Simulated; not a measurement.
Lr IV, configuration [Rn] 5f12 7s1 7p1 (not the ground configuration). Calculated with a radial shooting solver on a logarithmic mesh with Libxc functionals: Dirac Kohn-Sham, PBEsol, spin-unpolarised, spherical densities, finite nucleus; open shells fill j = l - 1/2 first; Fermi nuclear charge, rms radius 5.95 fm (estimated from 0.836 A^(1/3) + 0.57 fm).

Radial electron density D(r) = 4 pi r^2 rho(r):

r (bohr),D(r) (e/bohr)
0.001738,78.36
0.002023,90.45
0.002374,104.1
0.002786,118.2
0.003269,132.3
0.003836,145.6
0.004502,157.2
0.005241,165.8
0.006151,171.2
0.007218,172.4
0.00847,169.5
0.00994,163.2
0.01166,155.6
0.01358,149.8
0.01594,148.3
0.0187,153.8
0.02195,166.7
0.02575,183.8
0.02998,198.2
0.03518,204.9
0.04129,199.1
0.04845,184.1
0.05686,170.3
0.06672,169.2
0.07768,182.5
0.09115,200.1
0.107,202.6
0.1255,181.4
0.1473,150.6
0.1729,135.2
0.2013,142.7
0.2362,154.6
0.2771,144.6
0.3252,110.8
0.3817,75.98
0.4443,59.63
0.5214,57.05
0.6119,55.26
0.7181,47.38
0.8427,36.58
0.9889,27.03
1.151,19.77
1.351,13.30
1.585,8.024
1.86,4.406
2.183,2.444
2.562,1.527
2.983,1.026
3.5,0.5979
4.107,0.2721
4.82,0.09158
5.656,0.02175
6.638,0.003428
7.728,0.0003839

D(r) has 5 maxima, at r = 0.00699, 0.0355, 0.100, 0.242, 0.526 bohr, and minima at 0.0153, 0.0621, 0.176, 0.517 bohr, inside which lie 2.15, 10.69, 30.35, 65.04 electrons.

The calculation behind this took 0.28 s on one thread (processor not recorded).
